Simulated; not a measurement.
Reaction (formal exchange of groups at a C–O bond): `BOC(B)O` + `C[SiH3]` → `BC(O)[SiH2]C` + `BO`

Gas-phase electronic energies from the program, PBE0-D4/def2-TZVP geometries. CCSD(T)/CBS is the MP2 limit (def2-TZVPP, def2-QZVPP) plus CCSD(T) − MP2 in def2-TZVPP, frozen cores. This one scheme is used for every species. Functionals use def2-TZVPP. One conformer a species, not always the lowest. Close contacts that the SMILES don't draw, and that count in the energies: B···O 1.72 Å in `BOC(B)O`.

`BOC(B)O`:

Z-matrix (Å, degrees):
```
C
O 1 1.528
O 1 1.353 2 113.8
B 1 1.556 2 67.9 3 -115.8
H 1 1.090 2 105.0 3 126.1
B 2 1.355 1 126.5 3 -15.2
H 3 0.963 1 110.6 2 87.8
H 4 1.192 1 119.6 2 -94.1
H 4 1.193 1 117.7 2 94.8
H 6 1.194 2 116.7 1 163.9
H 6 1.197 2 119.8 1 -18.7
```

`C[SiH3]`:

Cartesian coordinates in Å:
```
C -0.439 -0.207 0.860
Si 0.393 0.185 -0.769
H -1.520 -0.065 0.786
H -0.065 0.443 1.653
H -0.251 -1.242 1.152
H -0.121 -0.700 -1.849
H 1.865 -0.011 -0.668
H 0.138 1.597 -1.164
```

`BC(O)[SiH2]C`:

Z-matrix (Å, degrees):
```
C
O 1 1.416
Si 1 1.941 2 109.2
B 1 1.517 2 116.9 3 -111.9
H 1 1.101 2 113.1 3 113.4
H 2 0.961 1 108.9 3 -57.9
C 3 1.866 1 113.3 2 -71.6
H 3 1.493 1 102.5 2 46.7
H 3 1.487 1 110.4 2 162.2
H 4 1.195 1 121.7 2 14.2
H 4 1.199 1 117.7 2 -172.1
H 7 1.092 3 111.3 1 -70.9
H 7 1.092 3 110.7 1 168.8
H 7 1.092 3 110.1 1 49.1
```

`BO`:

Cartesian coordinates in Å:
```
B 0.343 0.240 0.045
O -0.394 -0.780 -0.438
H 1.470 0.325 -0.347
H -0.128 1.017 0.832
H -1.290 -0.803 -0.092
```

Problem. Is it downhill or uphill in electronic energy at CCSD(T)/CBS, and by how much? (Estimate.)

Solution. Computed: Downhill: ΔE = -0.83 eV.

Problem. What do these levels give: PBE-D4, r2SCAN-D4, ωB97X-V, B2PLYP, PBE, r2SCAN, HF/def2-QZVPP, MP2/def2-QZVPP, SCS-MP2/def2-QZVPP, HF/CBS(def2), MP2/CBS(def2), CCSD/CBS(def2)? (Best estimate.)

Solution. Computed: PBE-D4 -0.79, r2SCAN-D4 -0.78, ωB97X-V -0.74, B2PLYP -0.75, PBE -0.75, r2SCAN -0.77, HF/def2-QZVPP -0.74, MP2/def2-QZVPP -0.84, SCS-MP2/def2-QZVPP -0.80, HF/CBS(def2) -0.74, MP2/CBS(def2) -0.86, CCSD/CBS(def2) -0.84 eV.

Largest T1 diagnostic among the species: 0.014.

From PBE to PBE0 (25 % exact exchange), in def2-TZVPP and without D4, ΔE moves by −0.03 eV. The D4 term adds −0.05 eV with B3LYP and −0.03 eV with PBE0; it sums over pairs of atoms, weighted by their polarisabilities, and B3LYP, whose exchange is more repulsive, gets the larger term. In def2-TZVPP, CCSD(T) changes the Hartree–Fock value by −0.03 eV (the triples alone add +0.01 eV) and MP2 changes it by −0.07 eV.

B3LYP here is the variant with VWN-RPA as its local correlation; programs differ in this.

Wall times of runs on species here (5 to 14 atoms): PBE-D4/def2-TZVPP single point (4 runs), 0.75 to 3.3 s each on 2 to 4 threads; r2SCAN-D4/def2-TZVPP single point (4 runs), 1.4 to 6.5 s each on 2 to 4 threads; wB97X-V/def2-TZVPP single point (4 runs), 2.1 to 11 s each on 2 to 4 threads; MP2/def2-QZVPP single point (2 runs), 18 to 39 s each on 4 threads; PBE0-D4/def2-TZVP relaxation (4 runs), 2.9 to 94 s each on 2 to 4 threads; CCSD(T)/def2-TZVPP single point (4 runs), 2.5 s to 5.1 min each on 2 to 4 threads. They ran on Arm Neoverse V1 or Arm Neoverse V2 (where recorded). Some hosts were shared, so the times are rough. The program was a development build.
